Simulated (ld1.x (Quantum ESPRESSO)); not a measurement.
**thallium (Tl): PAW pseudisation with PBE, scalar-relativistic reference atom.**

Input for ld1.x (Quantum ESPRESSO) 7.5:

```
&input
   title='Tl', zed=81., rel=1, dft='PBE', iswitch=3,
   config='[Xe] 4f14 5d10 6s2 6p0',
   nld=3, rlderiv=1.60, eminld=-12.0, emaxld=5.0, deld=0.04
 /
 &inputp
   pseudotype=3, lpaw=.true., tm=.true., lloc=-1, rcloc=1.25,
   nlcc=.true., new_core_ps=.true., rcore=1.10,
   which_augfun='PSQ', rmatch_augfun_nc=.true.,
   file_pseudopw='Tl.UPF', file_wfcaegen='ae.wfc', file_wfcncgen='nc.wfc', file_beta='beta', file_chi='chi', file_wfcusgen='us.wfc'
 /
6
5S  1  0   2.00   0.00  1.15  1.45  0.0
6S  2  0   2.00   0.00  1.15  1.45  0.0
5P  2  1   6.00   0.00  1.30  1.45  0.0
6P  3  1   0.00   0.00  1.30  1.45  0.0
5D  3  2  10.00   0.00  1.00  1.40  0.0
5D  3  2   0.00  -0.75  1.00  1.40  0.0
 &test
   configts(1)='5s2 5p6 5d10 6s2 6p0'
 /
```

Command:

```bash
ld1.x < Tl.in > Tl.out
```

Output (shortened: banner, matrices, multipoles, cross overlaps and the repeated all-electron block are left out):

```
[... start of the log left out ...]
     s(5D/5D) =  1.000000  <r> =   1.3826  <r2> =    2.2419  r(max) =   1.1113
     s(6S/6S) =  1.000000  <r> =   2.3881  <r2> =    6.4573  r(max) =   2.0504
     s(6P/6P) =  1.000000  <r> =   3.2656  <r2> =   12.1882  r(max) =   2.6995

     ------------------------ End of All-electron run ------------------------

     --------------------- Generating PAW atomic setup --------------------

      Generating local potential from pseudized AE potential:
      Matching radius rcloc =   1.2500

      Local pseudo, rcloc= 1.259 Estimated cut-off energy=    15.76 Ry

      Computing core charge for nlcc:

       r > 1.11 : true rho core
      Core charge pseudized with two Bessel functions
      Integrated core pseudo-charge :   5.91
      Wfc-us  5S rcutus= 1.463  Estimated cut-off energy=    26.38 Ry
      Wfc-us  6S rcutus= 1.463  Estimated cut-off energy=    53.22 Ry
      Wfc-us  5P rcutus= 1.463  Estimated cut-off energy=    39.65 Ry
      Wfc-us  6P rcutus= 1.463  Estimated cut-off energy=    71.21 Ry
      Wfc-us  5D rcutus= 1.392  Estimated cut-off energy=    59.09 Ry
      Wfc-us  5D rcutus= 1.392  Estimated cut-off energy=    61.62 Ry

     Required augmentation: PSQ   radius:    1.450000

     Q pseudized with Bessel functions
     Expected ecutrho=     380.8068 due to l1=  2   l2=  2

 %%%%%%%%%%%%%%%%%%%%%%%%%%%%%%%%%%%%%%%%%%%%%%%%%%%%%%%%%%%%%%%%%%%%%%%%%%%%%%
     Error in routine new_paw_hamiltonian (1):
     negative rho
 %%%%%%%%%%%%%%%%%%%%%%%%%%%%%%%%%%%%%%%%%%%%%%%%%%%%%%%%%%%%%%%%%%%%%%%%%%%%%%

     stopping ...
```

The run stopped because the spherical valence density built from the smooth waves and the augmentation charge turned negative at some radius.

The run took about 0.15 s on one core of a shared server CPU.
